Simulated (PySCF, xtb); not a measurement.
B2(mu-H)2(Me)4 (C4H14B2), SMILES CBC.B(C)C (of the two monomers; the molecule is their bridged dimer), neutral, multiplicity 1.

Harmonic wavenumbers (cm⁻¹) from GFN2-xTB run with xtb at its own minimum, in rising order: 110, 110, 129, 130, 140, 162, 254, 293, 294, 304, 314, 443, 788, 790, 820, 828, 831, 836, 855, 939, 971, 1016, 1037, 1057, 1111, 1134, 1244, 1300, 1399, 1410, 1410, 1418, 1503, 1509, 1511, 1511, 1513, 1516, 1517, 1523, 1537, 1821, 3012, 3013, 3015, 3018, 3020, 3022, 3027, 3027, 3036, 3037, 3039, 3040.

Problem. What does B3LYP-D3(BJ)/def2-SVP in PySCF give at its own minimum? (An estimate is asked for; the answer gives what the named calculation found.)

Solution. 128, 130, 139, 153, 172, 190, 283, 325, 326, 357, 426, 511, 745, 787, 789, 805, 824, 850, 874, 928, 936, 1027, 1035, 1113, 1136, 1139, 1325, 1334, 1337, 1339, 1431, 1438, 1443, 1443, 1445, 1455, 1459, 1460, 1685, 1739, 1931, 2130, 3022, 3023, 3025, 3027, 3086, 3086, 3091, 3091, 3120, 3120, 3127, 3127. Paired by order, the mean absolute difference is 58 cm⁻¹ and the zero-point energies are 108.1 and 110.7 kcal/mol.
